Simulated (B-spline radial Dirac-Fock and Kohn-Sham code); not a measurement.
**Scattering functions of Mc**

System: neutral moscovium, configuration [Rn] 5f14 6d10 7s1 7p4 (an excited configuration).

Method: configuration-average Dirac-Fock orbitals. Computed with a radial finite-basis atomic code. f₀ is the Fourier transform of the spherical electron density, S the Waller-Hartree incoherent function, and s = sin θ/λ.

```tsv
s (Å⁻¹)	f₀	S
0	115.000	0.000
0.08	110.878	4.418
0.1	108.981	5.997
0.13	105.891	8.299
0.16	102.675	10.536
0.19	99.435	12.700
0.24	94.117	16.073
0.29	89.009	19.173
0.36	82.354	23.256
0.45	74.775	28.170
0.55	67.596	33.127
0.68	59.872	38.873
0.84	52.252	44.986
1.04	44.897	51.505
1.28	38.391	58.200
1.58	32.479	65.313
1.95	26.823	72.374
2.4	21.292	78.474
2.97	16.484	84.214
3.66	13.377	89.988
4.52	11.125	95.538
5.58	8.745	100.069
6.89	6.555	103.737
```

f₀ starts at the number of electrons, 115, and has fallen to half at s ≈ 0.73 Å⁻¹. The sum of ⟨r²⟩ over the electrons is 101.0 bohr². It fixes the forward electron scattering factor, f_e(0) = (a₀/3)Σ⟨r²⟩ = 17.820 Å.
